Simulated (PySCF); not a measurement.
**`CCO/C=C/C(F)(F)F` in a uniform electric field**

C5H7F3O.
Cartesian coordinates in Å at the GFN2-xTB level; atoms count from 1:
```xyz
16
C5H7F3O angstrom
C     -2.731    0.551    0.768
C     -1.408    0.402    0.035
O     -0.485   -0.224    0.919
C      0.748   -0.457    0.490
C      1.275   -0.181   -0.705
C      2.686   -0.510   -1.032
F      3.352   -1.099   -0.028
F      3.400    0.584   -1.368
F      2.784   -1.341   -2.090
H     -3.458    1.027    0.117
H     -3.103   -0.425    1.065
H     -2.597    1.158    1.659
H     -1.531   -0.217   -0.862
H     -1.018    1.383   -0.265
H      1.340   -0.935    1.261
H      0.742    0.291   -1.513
```

Level: CAM-B3LYP/def2-SVPD (PySCF); nuclei fixed, core orbitals frozen in the response. Permanent dipole (-3.778, 1.011, 0.530) D (1 au = 2.5417 D). Static polarisability (au):

```
x    83.88  -4.97 -11.28
y    -4.97  57.16  -1.05
z   -11.28  -1.05  67.67
```

Only the terms in μ and α are kept: μ(F) = μ + αF and ΔE = −μ·F − ½ F·αF.

Question: What do fields of 0.103 V/Å (0.002 au) along the six axis directions do?

Answer: 
| field along | induced x (D) | induced y (D) | induced z (D) | total size (D) | −μ·F (kJ/mol) | −½F·αF (kJ/mol) |
| --- | --- | --- | --- | --- | --- | --- |
| +x | 0.426 | -0.025 | -0.057 | 3.525 | +7.805 | -0.440 |
| −x | -0.426 | 0.025 | 0.057 | 4.370 | -7.805 | -0.440 |
| +y | -0.025 | 0.291 | -0.005 | 4.054 | -2.089 | -0.300 |
| −y | 0.025 | -0.291 | 0.005 | 3.859 | +2.089 | -0.300 |
| +z | -0.057 | -0.005 | 0.344 | 4.060 | -1.095 | -0.355 |
| −z | 0.057 | 0.005 | -0.344 | 3.861 | +1.095 | -0.355 |

Question: For the field (0.0016, -0.0014, 0.0014) au, what is the induced dipole, and what angle does it make with the field?

Answer: αF = (0.319, -0.227, 0.199) D, at 8.1° to the field. The polarisability along this direction, F·αF/F², is 67.17 au, against a mean of 69.57 au.

Question: At what field along the permanent dipole would the induced dipole along it equal the permanent one, in this linear picture?

Answer: The polarisability along the dipole is 87.10 au, so F = 1.5527 au / 87.10 au = 0.0178 au = 0.92 V/Å; higher-order terms are ignored.

Question: What field makes μF equal to kT at 100 K?

Answer: kT = 0.3167 × 10⁻³ Eh, so F = 0.000204 au = 1.05 MV/cm.

Question: Induction energy −ᾱe²/2R⁴ of a unit charge at 7 Å, the molecule taken as a point?

Answer: R = 13.23 bohr, so the energy is −69.6/(2 × 13.23⁴) Eh = -2.98 kJ/mol. The charge–dipole term at its most favourable orientation, −μe/R², is -23.3 kJ/mol.

Isolated species at its GFN2-xTB geometry (one conformer only).

The run behind these numbers computed excited states as well. The run took 65 s of wall time on an x86-64 server with one thread (shared host).
